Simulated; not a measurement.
Consider the ligand exchange at the Si–C bond: `FC1([SiH3])COC1` + `N=[C](O)[GaH2]` → `O/[C]([GaH2])=N/[SiH3]` + `FC1COC1`.

Calculated with an electronic-structure code (gas phase, PBE0-D4/def2-TZVP geometries, no zero-point term in ΔE). CBS: MP2 limit from def2 TZ/QZ plus the TZ coupled-cluster correction, frozen cores. DFT in def2-TZVPP. For Ga outer-core shells are correlated without core-valence functions, which leaves a few kJ/mol of doubt a bond. Scalar relativity is left out up to krypton. Each species was taken in one conformer, which may not be the lowest.

`FC1([SiH3])COC1`:

```xyz
13

F    -0.759    0.190   -1.714
C    -0.172    0.076   -0.461
Si   -1.162   -1.167    0.574
C     1.349   -0.098   -0.504
O     1.539    1.045    0.338
C     0.165    1.422    0.189
H    -0.510   -1.267    1.905
H    -1.148   -2.491   -0.098
H    -2.557   -0.683    0.727
H     1.743    0.056   -1.516
H     1.782   -1.004   -0.072
H     0.031    2.252   -0.514
H    -0.301    1.668    1.147
```

`N=[C](O)[GaH2]`:

Cartesian coordinates in Å:
```
N 0.263 1.569 0.165
C 0.169 0.410 -0.340
O 0.479 0.241 -1.641
Ga -0.405 -1.248 0.616
H 0.004 1.571 1.147
H 0.738 1.113 -1.981
H -0.767 -1.015 2.125
H -0.480 -2.640 -0.090
```

`O/[C]([GaH2])=N/[SiH3]`:

Cartesian coordinates in Å:
```
O 2.021 -1.211 0.584
C 0.941 -0.482 0.288
Ga -0.643 -1.436 -0.535
N 0.933 0.773 0.525
Si -0.528 1.554 0.085
H 2.679 -0.606 0.966
H -1.669 -2.121 0.427
H -0.654 -1.637 -2.087
H -1.261 2.137 1.232
H -1.454 0.468 -0.496
H -0.365 2.562 -0.989
```

`FC1COC1`:

Cartesian coordinates in Å:
```
F -0.319 0.209 -1.865
C -0.541 0.178 -0.512
C 0.481 0.916 0.345
O 0.707 -0.263 1.133
C -0.046 -1.068 0.213
H -1.584 0.443 -0.335
H 1.368 1.211 -0.226
H 0.126 1.755 0.948
H 0.598 -1.690 -0.420
H -0.788 -1.690 0.718
```

```
                 species  ωB97M-V energy (Eh)
       `FC1([SiH3])COC1`           -583.03314
        `N=[C](O)[GaH2]`          -2095.21915
`O/[C]([GaH2])=N/[SiH3]`          -2385.91935
               `FC1COC1`           -292.36353
```

Question: Work out ΔE.

Answer: ΔE = (-2385.91935) + (-292.36353) − (-583.03314) − (-2095.21915) = -0.03059 Eh = -19.2 kcal/mol. CCSD(T)/CBS gives -19.7 kcal/mol.

Largest T1 diagnostic among the species: 0.015.

From PBE to PBE0 (25 % exact exchange), in def2-TZVPP and without D4, ΔE moves by −1.2 kcal/mol.

Wall-clock times of runs on species here (8 to 13 atoms): PBE0-D4/def2-TZVPP single point (4 runs), 1.6 to 3.9 s each on 2 to 4 threads, plus one NVIDIA H100 GPU for one of the runs; wB97M-V/def2-TZVPP single point (4 runs), 4.8 to 14 s each on 2 to 4 threads, plus one NVIDIA H100 GPU for one of the runs; PBE0-D4/def2-TZVP relaxation (4 runs), 14 to 47 s each on 2 to 4 threads, plus one NVIDIA H100 GPU for one of the runs; PBE0-D4/def2-TZVP vibrational analysis, 2.3 min on 2 threads. They ran on various AMD EPYC and Arm Neoverse processors. The hosts and some GPUs were shared, so the times are rough. The program was a development build.
